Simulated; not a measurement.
`CC[C](=O)[ZnH]` + `C#CCC` → `C#[C][ZnH]` + `CCC(=O)CC`  (formal exchange of groups at a Zn–C bond)

Gas-phase electronic energies from the program, PBE0-D4/def2-TZVP geometries. CBS: MP2 limit from def2 TZ/QZ plus the TZ coupled-cluster correction, frozen cores. Scalar relativity is left out up to krypton. One conformer a species, not always the lowest.

`CC[C](=O)[ZnH]`:

Cartesian coordinates in Å:
```
C -0.933 -0.741 0.689
C -0.768 0.578 -0.048
C 0.683 0.943 -0.246
O 1.103 2.044 0.036
Zn 2.069 -0.314 -0.971
H -1.984 -1.028 0.752
H -0.542 -0.676 1.707
H -0.404 -1.553 0.180
H -1.271 1.402 0.468
H -1.206 0.495 -1.052
H 3.252 -1.148 -1.516
```

`C#CCC`:

Cartesian coordinates in Å:
```
C -0.835 1.897 -0.971
C -0.227 0.893 -0.719
C 0.495 -0.325 -0.390
C 0.087 -0.909 0.959
H -1.370 2.788 -1.200
H 0.326 -1.061 -1.183
H 1.569 -0.112 -0.396
H 0.652 -1.821 1.166
H 0.278 -0.197 1.764
H -0.976 -1.153 0.971
```

`C#[C][ZnH]`:

Cartesian coordinates in Å:
```
C -1.339 0.774 0.280
C -0.306 0.181 0.063
Zn 1.296 -0.748 -0.271
H -2.248 1.297 0.470
H 2.596 -1.504 -0.542
```

`CCC(=O)CC`:

Cartesian coordinates in Å:
```
C -1.270 -2.037 -0.876
C -0.221 -0.951 -0.982
C -0.168 -0.036 0.221
O -0.894 -0.190 1.171
C 0.849 1.081 0.165
C 0.864 1.954 1.402
H -1.090 -2.668 -0.004
H -2.266 -1.607 -0.760
H -1.267 -2.668 -1.766
H 0.781 -1.376 -1.118
H -0.383 -0.325 -1.868
H 0.643 1.671 -0.736
H 1.831 0.627 -0.014
H -0.111 2.415 1.565
H 1.610 2.745 1.309
H 1.093 1.366 2.292
```

| level | ΔE (kJ/mol) |
| --- | --- |
| SCS-MP2/def2-QZVPP | -89.0 |
| HF/CBS(def2) | -96.6 |

(1) What does CCSD(T)/CBS give? (An estimate is asked.)

Largest T1 diagnostic among the species: 0.016.

## Answers

(1) The calculation gave: -86.1 kJ/mol. The listed levels differ from it by -2.9, -10.5 kJ/mol.

In def2-TZVPP, CCSD(T) changes the Hartree–Fock value by +5.9 kJ/mol (the triples alone add +1.1 kJ/mol) and MP2 by +4.2 kJ/mol. From PBE to PBE0 (25 % exact exchange), in def2-TZVPP and without D4, ΔE moves by −11.2 kJ/mol.

Wall times of runs on species here (5 to 16 atoms): PBE0-D4/def2-TZVPP single point (4 runs), 1.4 to 2.6 s each on 2 to 4 threads, plus one NVIDIA H100 GPU for 2 of the runs; PBE0-D4/def2-TZVP vibrational analysis (2 runs), 62 s to 2.1 min each on 2 to 4 threads, plus one NVIDIA H100 GPU for one of the runs. They ran on various AMD EPYC, Arm Neoverse and Intel Xeon processors. The hosts and some GPUs were shared, so the times are rough. The program was a development build.
